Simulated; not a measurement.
Reactions of `C=C(O)SC`.

Computed with an electronic-structure code on PBE0-D4/def2-TZVP structures; ΔE is electronic, products minus reactants. CCSD(T)/CBS is the MP2 limit (def2-TZVPP, def2-QZVPP) plus CCSD(T) − MP2 in def2-TZVPP, frozen cores. This one scheme is used for every species. DFT in def2-TZVPP. For Br, V outer-core shells are correlated without core-valence functions, which leaves a few kJ/mol of doubt a bond. Scalar relativity is left out up to krypton. One conformer a species, not always the lowest.

| reaction | PBE0-D4 (eV) | CCSD(T)/CBS(def2) (eV) |
| --- | --- | --- |
| `C=C(O)SC` + `FC1=C[SiH2]1` → `CC1=C(F)[SiH2]1` + `C=C(O)S` | -0.23 | -0.19 |
| `C=C(O)SC` + `[NH]=[V]([F])([F])[F]` → `C[N]=[V]([F])([F])[F]` + `C=C(O)S` | -0.18 | -0.16 |
| `C=C(O)SC` + HBr → `C=C(O)Br` + CH₃SH | 0.30 | 0.31 |
| `C=C(O)SC` + `[AlH3]` → `C=[C]([AlH2])SC` + H₂O | -0.72 | -0.84 |
| `C=C(O)SC` + `FCS` → `C=C(O)SCF` + CH₃SH | -0.04 | -0.03 |

Largest T1 diagnostic: 0.029, for `[NH]=[V]([F])([F])[F]`, so its coupled-cluster energy is less sure.

Wall-clock times of runs on species here: CCSD(T)/def2-TZVPP single point (14 runs), 0.3 s to 5.8 min each. They ran on 2 to 8 threads of various AMD EPYC, Arm Neoverse and Intel Xeon processors (where recorded). Some shared hosts; development build.
